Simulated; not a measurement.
Harmonic frequencies (cm⁻¹) at PBE0-D4/def2-TZVP from the program: 37, 95, 107, 127, 141, 157, 198, 369, 378, 555, 646, 786, 790, 869, 1230, 1444, 1446, 3081, 3188, 3192, 3885.

Each molecule was computed in one conformer, which needn't be the lowest.

Problem. Which molecule is it?
A. `[SeH][Sn]([SeH])([SeH])[SeH]`
B. `[CH3][Sn]([OH])([Cl])[Cl]`
C. `[CH3][SnH]([F])[SH]`
D. `C[O][Sn]([F])([F])[F]`

Solution. B.

Wall times of runs on species here: PBE0-D4/def2-TZVP vibrational analysis (4 runs), 2.4 to 2.9 min each. They ran on 2 to 4 threads of AMD EPYC 7R13 (where recorded), plus one NVIDIA H100 GPU for one of the runs. Some shared hosts and GPUs; development build.
